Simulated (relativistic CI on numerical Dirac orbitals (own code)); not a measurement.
Radial Dirac CI calculation of Bk³⁺.

Command:

```sh
python run_levels.py task.json out
```

Input:

```
atom Bk  Z=97  charge=3  electrons=94
nucleus A=247  rms_radius_fm=5.8153
hamiltonian dirac-coulomb  breit=on  qed=on  c_scale=1
orbitals kli  potential=per-configuration
slater_scale 1
correlation none
mixing on
grid step=0.0125 r_max=64.9
scf mixing=0.4 start=green max_iterations=150 tolerance=2e-08 node_fill=0.05
configurations
  [Rn] 5f8
end
```

Output:

```
SCF 1: [Rn] 5f8
 iter      energy (Ha)   residual   last orbital (Ha)
    1    -32113.704283   3.50e+00     -3.67183
    2    -32176.245108   1.23e+00     -2.31964
    3    -32181.425598   4.05e-01     -2.01161
    4    -32182.014650   1.53e-01     -2.06864
    5    -32182.107921   3.77e-02     -2.01319
    6    -32182.106964   1.06e-02     -1.99103
    7    -32182.110621   3.12e-03     -1.99740
    8    -32182.110181   4.68e-04     -1.99724
    9    -32182.110120   1.99e-04     -1.99715
   10    -32182.110077   5.67e-06     -1.99706
   11    -32182.110077   1.05e-07     -1.99706
   12    -32182.110077   4.85e-08     -1.99706
   13    -32182.110077   1.92e-09     -1.99706
orbital energies (Ha): 5p3/2 -9.8532  5d3/2 -6.0011  5d5/2 -5.5775  6s -3.2622  6p1/2 -2.4744  6p3/2 -1.9971  5f5/2 -1.4465  5f7/2 -1.3899
configuration averages (Ha): Dirac-Coulomb, Breit, QED
  5f8                         -32182.110077   45.693155   32.526050
levels: no., configuration, term, J, E (cm-1), weight
   1 5f8                    7F   6                0.0  0.81
   2 5f8                    7F   5             4520.2  0.87
   3 5f8                    7F   4             5075.5  0.66
   4 5f8                    7F   3             7523.7  0.77
   5 5f8                    7F   2             8409.9  0.74
   6 5f8                    7F   1             9536.6  0.79
   7 5f8                    7F   0             9882.1  0.78
   8 5f8                    5D   4            17481.3  0.54
   9 5f8                    3H   6            19650.3  0.21
  10 5f8                    5L   10           22913.9  0.74
  11 5f8                    5G   4            23693.7  0.30
  12 5f8                    5G   5            24603.0  0.34
  13 5f8                    5L   7            24637.0  0.30
  14 5f8                    3P   2            25349.7  0.44
lowest total energy -32104.193806 Ha
end: converged
```

With so few configurations and no correlation, terms lie too far apart (by 10 to 50 % or more near neutrality), their order can be wrong, and levels of other configurations are missing.
